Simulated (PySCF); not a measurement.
Constitutional and geometric isomers with formula CH7B2N. All species are isolated molecules in the gas phase. One relaxed conformer stands for each flexible species; it need not be the lowest. Strings in code marks are SMILES.

Quantity: vertical ionisation energy (energy after one electron is removed minus that of the parent at the parent's geometry), in eV.

Level 1: PBE-D3(BJ)/def2-TZVP // B3LYP-D3(BJ)/def2-TZVP (PySCF)
Level 2: minus the HOMO energy of B3LYP/6-31G* // B3LYP-D3(BJ)/def2-TZVP (PySCF)
Level 3: minus the HOMO energy of HF/3-21G // B3LYP-D3(BJ)/def2-TZVP (PySCF)
Level 4: minus the HOMO energy of ωB97X-D3(BJ)/def2-TZVP // B3LYP-D3(BJ)/def2-TZVP (PySCF)

| species | level 1 | level 2 | level 3 | level 4 |
|---|---|---|---|---|
| `BBNC` | 9.59 | 7.21 | 10.76 | (withheld) |
| `BCNB` | 9.83 | (withheld) | 10.66 | 10.24 |
| `BBCN` | 8.62 | 5.97 | (withheld) | 9.12 |

### Question
Some entries are withheld; supply them.

### Answer

- `BBNC`, level 4: 10.22
- `BCNB`, level 2: 7.24
- `BBCN`, level 3: 9.77
